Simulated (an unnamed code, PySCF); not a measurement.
Breaking the Ge3–H4 bond in BeFGeH3 (SMILES [F][Be][GeH3]) (multiplicity 1 held, fragments rigid). Energies count from the point at 1.542 Å.
Geometry at that point (charge 0, multiplicity 1):
```xyz
6

Be    -0.347     0.988    -0.897
F     -0.692     1.971    -1.789
Ge     0.205    -0.584     0.530
H      1.108    -1.659    -0.108
H      0.975    -0.026     1.744
H     -1.028    -1.321     1.092
```

Restricted levels (R-, RO-) in cc, def2 and unpolarised 6-31G sets keep to the state of the molecule at rest. U- levels take the lowest unrestricted solution at each point, which mixes spins at long bonds. Active spaces are followed from a long bond inwards. Levels need not reach the same state.

Frozen-core correlation. Filled d and f shells under p-block atoms count as core. Rows in 3-21G carry no dispersion term and start afresh at each structure; the Pople sets are all-electron and without relativity.

The values were computed with the unnamed code (Gaussian orbitals); PySCF for 3-21G rows.

| level | energy at R = 4.936 Å (kcal/mol) |
|---|---|
| R-HF/3-21G | 167.11 |
| R-HF/cc-pVTZ | 157.51 |
| U-r2SCAN/cc-pVTZ | 81.43 |
| R-B3LYP/cc-pVTZ | … |
| R-wB97X-V/cc-pVTZ | … |
| U-SCS-MP2/cc-pVTZ | 83.25 |
| R-CCSD(T)/cc-pVTZ | 71.24 |
| U-CCSD(T)/cc-pVTZ | 82.86 |
| FIC-MRCISD+Q on CASSCF(2,2)/cc-pVTZ | 83.18 |

At this long bond R-CCSD(T) falls too low (71.24 kcal/mol, against 83.18 from FIC-MRCISD+Q), which is a failure of coupled cluster on a closed-shell reference and not the bond's true energy.

Problem. Fill in the missing entries.

Solution. 
- R-B3LYP/cc-pVTZ, energy at R = 4.936 Å (kcal/mol): 117.92
- R-wB97X-V/cc-pVTZ, energy at R = 4.936 Å (kcal/mol): 148.44

Doubts at one or more of the structures used: a restricted determinant that unrestricted orbitals would lower (R-HF/3-21G, R-HF/cc-pVTZ, R-B3LYP/cc-pVTZ, R-wB97X-V/cc-pVTZ, R-CCSD(T)/cc-pVTZ); a spin-contaminated determinant (U-r2SCAN/cc-pVTZ, U-SCS-MP2/cc-pVTZ, U-CCSD(T)/cc-pVTZ); other coupled-cluster roots lie near (R-CCSD(T)/cc-pVTZ); T1 above 0.05 (R-CCSD(T)/cc-pVTZ).

The unnamed code is a program for electronic structure.
